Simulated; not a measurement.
Values are calculated unless marked as measured or tabulated.
Ionisation of neutral radon, [Rn], to Rn+, [Hg] 6p5, under several functionals. Dirac Kohn-Sham, spin-unpolarised, spherical densities, finite nucleus; open shells fill j = l - 1/2 first; a radial shooting solver on a logarithmic mesh with Libxc functionals.

| functional | E(Rn) (hartree) | Exc (hartree) | IE (eV) | -e(HOMO) (eV) | <r> HOMO (bohr) | IE error (eV) |
|---|---|---|---|---|---|---|
| PBE | -23611.9894 | -424.2650 | 10.694 | 6.791 | 2.596 | -0.054 |
| Wu-Cohen GGA | -23610.5500 | -422.8187 | 10.721 | 6.805 | 2.588 | -0.028 |
| HCTH/407 | -23624.7934 | -437.4774 | 10.834 | 6.914 | 2.587 | +0.085 |
| BP86 | -23614.5197 | -426.8182 | 10.814 | 6.906 | 2.593 | +0.066 |
| AM05 | -23600.2211 | -412.4001 | 10.672 | 6.760 | 2.588 | -0.076 |

NIST Atomic Spectra Database: 10.749 eV (measured). Closest: Wu-Cohen GGA. The Delta-SCF values span 0.16 eV, the total energies 24.57 hartree. The highest occupied level is 6p3/2. Spin polarisation and multiplet splitting are left out, so open shells lie too high by an amount that depends on their filling.

Beside tabulated values, note that spin-unpolarised runs miss the spin-polarisation part of the exchange energy of open shells.

Time and hardware: 10 timed runs behind this took 0.18 to 0.21 s of wall time each (median 0.19 s), on one thread (processor not recorded).
